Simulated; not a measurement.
Reactions of BrGeH (`[GeH][Br]`).

Computed with an electronic-structure code on PBE0-D4/def2-TZVP structures; ΔE is electronic, products minus reactants. CBS: MP2 limit from def2 TZ/QZ plus the TZ coupled-cluster correction, frozen cores. This one scheme is used for every species. DFT in def2-TZVPP. Elements past krypton have def2 core potentials. For Br, Ge, Sn outer-core shells are correlated without core-valence functions, which leaves a few kJ/mol of doubt a bond. Scalar relativity is left out up to krypton. One conformer a species, not always the lowest.

| reaction | CCSD(T)/CBS(def2) (eV) |
| --- | --- |
| `[GeH][Br]` + `[SiH3]N[SiH3]` → `[SiH3][N]([SiH3])[GeH]` + HBr | 0.46 |
| `[GeH][Br]` + CH₃SH → `C[S][GeH]` + HBr | 0.07 |
| `[GeH][Br]` + `[CH3][GeH]([Cl])[Cl]` → `[Cl][Ge][Br]` + `[CH3][GeH2][Cl]` | -0.60 |
| `[GeH][Br]` + dimethylamine → `C[N](C)[GeH]` + HBr | ? |
| `[GeH][Br]` + `C[S][SnH]([Cl])[Cl]` → `C[S][GeH]` + `[Cl][SnH]([Cl])[Br]` | -0.25 |
| `[GeH][Br]` + `[SiH3]NCS` → `[SH][Ge][Br]` + `CN[SiH3]` | ? |

**Question.** Fill in the missing values. (Best estimate.)

**Answer.** The program gave: `[GeH][Br]` + dimethylamine → `C[N](C)[GeH]` + HBr: +0.35 eV; `[GeH][Br]` + `[SiH3]NCS` → `[SH][Ge][Br]` + `CN[SiH3]`: -1.65 eV.

Largest T1 diagnostic: 0.016, for `C[N](C)[GeH]`.

Wall-clock times of runs on species here: PBE0-D4/def2-TZVP vibrational analysis (14 runs), 3.5 s to 3.1 min each. They ran on 2 to 4 threads of various AMD EPYC, Arm Neoverse and Intel Xeon processors (where recorded), plus one NVIDIA H100 GPU for one of the runs. Some shared hosts and GPUs; development build.
